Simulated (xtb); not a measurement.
xtb input (GFN2-xTB):

```bash
xtb mol.xyz --gfn 2 --sp --chrg 0 --uhf 2
```
mol.xyz:
```
2

Cu    -0.00000000    -0.00000000    -1.21726486
Br     0.00000000     0.00000000     1.00859089
```

Output:

```
           -------------------------------------------------
          |                Calculation Setup                |
           -------------------------------------------------

           -------------------------------------------------
          |                 G F N 2 - x T B                 |
           -------------------------------------------------

        Reference                      10.1021/acs.jctc.8b01176
      * Hamiltonian:
        H0-scaling (s, p, d)           1.850000    2.230000    2.230000
        zeta-weighting                 0.500000
      * Dispersion:
        s8                             2.700000
        a1                             0.520000
        a2                             5.000000
        s9                             5.000000
      * Repulsion:
        kExp                           1.500000    1.000000
        rExp                           1.000000
      * Coulomb:
        alpha                          2.000000
        third order                    shell-resolved
        anisotropic                    true
        a3                             3.000000
        a5                             4.000000
        cn-shift                       1.200000
        cn-exp                         4.000000
        max-rad                        5.000000

          ...................................................
          :                      SETUP                      :
          :.................................................:
          :  # basis functions                  20          :
          :  # atomic orbitals                  18          :
          :  # shells                            6          :
          :  # electrons                        18          :
          :  max. iterations                   250          :
          :  Hamiltonian                  GFN2-xTB          :
          :  restarted?                      false          :
          :  GBSA solvation                  false          :
          :  PC potential                    false          :
          :  electronic temp.          300.0000000     K    :
          :  accuracy                    1.0000000          :
          :  -> integral cutoff          0.2500000E+02      :
          :  -> integral neglect         0.1000000E-07      :
          :  -> SCF convergence          0.1000000E-05 Eh   :
          :  -> wf. convergence          0.1000000E-03 e    :
          :  Broyden damping             0.4000000          :
          :  net charge                          0          :
          :  unpaired electrons                  2          :
          ...................................................

 iter      E             dE          RMSdq      gap      omega  full diag
   1     -7.7730933 -0.777309E+01  0.128E+01    3.36       0.0  T
   2     -7.7628842  0.102091E-01  0.120E+01    3.74       1.0  T
   3     -7.8299586 -0.670744E-01  0.564E+00    3.85       1.0  T
   4     -7.7788852  0.510734E-01  0.614E+00    4.18       1.0  T
   5     -7.8284618 -0.495766E-01  0.377E+00    4.25       1.0  T
   6     -7.7943618  0.341000E-01  0.109E+01    4.24       1.0  T
   7     -7.7934574  0.904391E-03  0.105E+01    4.29       1.0  T
   8     -7.8014837 -0.802629E-02  0.826E+00    4.58       1.0  T
   9     -7.8010653  0.418362E-03  0.836E+00    4.57       1.0  T
  10     -7.7983698  0.269554E-02  0.891E+00    4.52       1.0  T
  11     -7.8026983 -0.432848E-02  0.804E+00    4.60       1.0  T
  12     -7.7517056  0.509927E-01  0.849E+00    4.85       1.0  T
  13     -7.7424407  0.926491E-02  0.924E+00    4.89       1.0  T
  14     -7.8097872 -0.673465E-01  0.578E+00    4.81       1.0  T
  15     -7.7547453  0.550419E-01  0.848E+00    4.87       1.0  T
  16     -7.8115642 -0.568189E-01  0.546E+00    4.83       1.0  T
  17     -7.7665297  0.450345E-01  0.801E+00    4.90       1.0  T
  18     -7.8117997 -0.452700E-01  0.537E+00    4.85       1.0  T
  19     -7.8119736 -0.173830E-03  0.488E+00    4.90       1.0  T
  20     -7.8138469 -0.187336E-02  0.504E+00    4.87       1.0  T
  21     -7.7982300  0.156169E-01  0.608E+00    4.91       1.0  T
  22     -7.8136999 -0.154698E-01  0.502E+00    4.87       1.0  T
  23     -7.8252098 -0.115099E-01  0.345E+00    4.91       1.0  T
  24     -7.8187086  0.650121E-02  0.439E+00    4.88       1.0  T
  25     -7.8127773  0.593133E-02  0.487E+00    4.91       1.0  T
  26     -7.8177142 -0.493693E-02  0.450E+00    4.88       1.0  T
  27     -7.8239245 -0.621030E-02  0.363E+00    4.91       1.0  T
  28     -7.8220504  0.187404E-02  0.396E+00    4.89       1.0  T
  29     -7.8241716 -0.212114E-02  0.360E+00    4.91       1.0  T
  30     -7.8243744 -0.202858E-03  0.364E+00    4.89       1.0  T
  31     -7.8277049 -0.333047E-02  0.309E+00    4.91       1.0  T
  32     -7.8277525 -0.475597E-04  0.313E+00    4.89       1.0  T
  33     -7.8306339 -0.288139E-02  0.259E+00    4.90       1.0  T
  34     -7.8309096 -0.275752E-03  0.257E+00    4.89       1.0  T
  35     -7.8332456 -0.233600E-02  0.205E+00    4.90       1.0  T
  36     -7.8336244 -0.378753E-03  0.197E+00    4.89       1.0  T
  37     -7.8352492 -0.162484E-02  0.150E+00    4.90       1.0  T
  38     -7.8356002 -0.350963E-03  0.138E+00    4.89       1.0  T
  39     -7.8365317 -0.931542E-03  0.996E-01    4.90       1.0  T
  40     -7.8367648 -0.233043E-03  0.873E-01    4.89       1.0  T
  41     -7.8371870 -0.422230E-03  0.592E-01    4.90       1.0  T
  42     -7.8372975 -0.110537E-03  0.489E-01    4.89       1.0  T
  43     -7.8374453 -0.147730E-03  0.311E-01    4.90       1.0  T
  44     -7.8374823 -0.370894E-04  0.243E-01    4.90       1.0  T
  45     -7.8375223 -0.399695E-04  0.143E-01    4.90       1.0  T
  46     -7.8375311 -0.875689E-05  0.107E-01    4.90       1.0  T
  47     -7.8375396 -0.856216E-05  0.577E-02    4.90       1.2  T
  48     -7.8375411 -0.146716E-05  0.423E-02    4.90       1.7  T
  49     -7.8375426 -0.153151E-05  0.184E-02    4.90       3.8  T
  50     -7.8375428 -0.193464E-06  0.115E-02    4.90       6.2  T
  51     -7.8375430 -0.139773E-06  0.262E-04    4.90     270.4  T
  52     -7.8375430  0.535074E-08  0.216E-03    4.90      32.8  T
  53     -7.8375430 -0.540236E-08  0.676E-05    4.90    1046.5  T

   *** convergence criteria satisfied after 53 iterations ***

         #    Occupation            Energy/Eh            Energy/eV
      -------------------------------------------------------------
         1        2.0000           -0.8759640             -23.8362
       ...           ...                  ...                  ...
         4        2.0000           -0.4788406             -13.0299
         5        2.0000           -0.4664454             -12.6926
         6        1.8203           -0.4500960             -12.2477
         7        1.8203           -0.4500960             -12.2477
         8        1.6797           -0.4493687             -12.2279
         9        1.6797           -0.4493687             -12.2279
        10        1.0000           -0.3206194              -8.7245 (HOMO)
        11                         -0.1407063              -3.8288 (LUMO)
        12                         -0.1407063              -3.8288
        13                         -0.0159640              -0.4344
        14                          0.0074954               0.2040
        15                          0.0074954               0.2040
       ...                                ...                  ...
        18                          0.7949749              21.6324
      -------------------------------------------------------------
                  HL-Gap            0.1799131 Eh            4.8957 eV
             Fermi-level           -0.3396583 Eh           -9.2426 eV

 transition dipole moment (au) for excitation:           9          10
     X       Y       Z
  -0.0000   0.0000  -0.0000  total (au/Debye):    0.000   0.000
 dE (eV)             :    3.503
 oscillator strength :  0.75763E-26

 SCC (total)                   0 d,  0 h,  0 min,  0.005 sec
 SCC setup                      ...        0 min,  0.000 sec (  1.366%)
 Dispersion                     ...        0 min,  0.000 sec (  0.381%)
 classical contributions        ...        0 min,  0.000 sec (  0.249%)
 integral evaluation            ...        0 min,  0.000 sec (  5.313%)
 iterations                     ...        0 min,  0.004 sec ( 78.212%)
 molecular gradient             ...        0 min,  0.000 sec (  5.867%)
 printout                       ...        0 min,  0.000 sec (  8.469%)

         :::::::::::::::::::::::::::::::::::::::::::::::::::::
         ::                     SUMMARY                     ::
         :::::::::::::::::::::::::::::::::::::::::::::::::::::
         :: total energy              -7.833315809580 Eh    ::
         :: gradient norm              0.015829676636 Eh/a0 ::
         :: HOMO-LUMO gap              4.895684411980 eV    ::
         ::.................................................::
         :: SCC energy                -7.837542966675 Eh    ::
         :: -> isotropic ES            0.011611547862 Eh    ::
         :: -> anisotropic ES          0.003319516257 Eh    ::
         :: -> anisotropic XC         -0.048757911074 Eh    ::
         :: -> dispersion             -0.000737982987 Eh    ::
         :: repulsion energy           0.004227157095 Eh    ::
         :: add. restraining           0.000000000000 Eh    ::
         :: total charge               0.000000000000 e     ::
         :::::::::::::::::::::::::::::::::::::::::::::::::::::

           -------------------------------------------------
          |                Property Printout                |
           -------------------------------------------------

    * Orbital Energies and Occupations

         #    Occupation            Energy/Eh            Energy/eV
      -------------------------------------------------------------
         1        2.0000           -0.8759640             -23.8362
         2        2.0000           -0.5067054             -13.7882
         3        2.0000           -0.4788406             -13.0299
         4        2.0000           -0.4788406             -13.0299
         5        2.0000           -0.4664454             -12.6926
         6        1.8203           -0.4500960             -12.2477
         7        1.8203           -0.4500960             -12.2477
         8        1.6797           -0.4493687             -12.2279
         9        1.6797           -0.4493687             -12.2279
        10        1.0000           -0.3206194              -8.7245 (HOMO)
        11                         -0.1407063              -3.8288 (LUMO)
        12                         -0.1407063              -3.8288
        13                         -0.0159640              -0.4344
        14                          0.0074954               0.2040
        15                          0.0074954               0.2040
        16                          0.0381023               1.0368
        17                          0.0381023               1.0368
        18                          0.7949749              21.6324
      -------------------------------------------------------------
                  HL-Gap            0.1799131 Eh            4.8957 eV
             Fermi-level           -0.3396583 Eh           -9.2426 eV

     #   Z          covCN         q      C6AA      α(0)
     1  29 Cu       0.826     0.126   149.917    28.051
     2  35 Br       0.826    -0.126   188.219    22.119

 Mol. C6AA /au·bohr⁶  :        660.450325
 Mol. C8AA /au·bohr⁸  :      47382.346423
 Mol. α(0) /au        :         50.170621

Wiberg/Mayer (AO) data.
largest (>0.10) Wiberg bond orders for each atom

 ---------------------------------------------------------------------------
     #   Z sym  total        # sym  WBO       # sym  WBO       # sym  WBO
 ---------------------------------------------------------------------------
Note: The following floating-point exceptions are signalling: IEEE_UNDERFLOW_FLAG IEEE_DENORMAL
normal termination of xtb
     1  29 Cu   0.906 --     2 Br   0.906
     2  35 Br   0.906 --     1 Cu   0.906
 ---------------------------------------------------------------------------

Topologies differ in total number of bonds
Writing topology from bond orders to xtbtopo.mol

molecular dipole:
                 x           y           z       tot (Debye)
 q only:        0.000       0.000      -0.528
   full:       -0.000      -0.000      -0.488       1.240
molecular quadrupole (traceless):
                xx          xy          yy          xz          yz          zz
 q only:       -0.104       0.000      -0.104       0.000       0.000       0.208
  q+dip:        4.031       0.000       4.031       0.000       0.000      -8.062
   full:        5.342      -0.000       5.342       0.000       0.000     -10.685

           -------------------------------------------------
          | TOTAL ENERGY               -7.833315809580 Eh   |
          | GRADIENT NORM               0.015829676636 Eh/α |
          | HOMO-LUMO GAP               4.895684411980 eV   |
           -------------------------------------------------

------------------------------------------------------------------------
------------------------------------------------------------------------
 total:
 SCF:
```
